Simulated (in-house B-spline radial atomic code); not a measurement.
The outermost shell (largest non-relativistic mean radius) with and without relativity; Dirac values are averaged over j. Computed with a radial B-spline atomic code at the basis-set limit: non-relativistic Hartree-Fock and Dirac-Hartree-Fock, averages of the configuration (point nuclei without relativity, finite nuclei with it).

```
ion  configuration  outermost shell  radius non-relativistic (bohr)  radius Dirac (bohr)  radius change (%)  level non-relativistic (eV)  level Dirac (eV)
Sc+   [Ar] 3d1 4s1               4s                          3.5149               3.4967           -0.51693                      -12.065            -12.13
Lu+  [Xe] 4f14 6s2               6s                          3.6551               3.4235            -6.3369                      -11.939           -12.772
Lr+  [Rn] 5f14 7s2               7s                          3.9452               3.3248            -15.726                      -11.091           -13.297
```

Timing: 6 timed runs behind this took 0.08 to 2.4 s of wall time each (median 0.74 s), on one thread (processor not recorded).
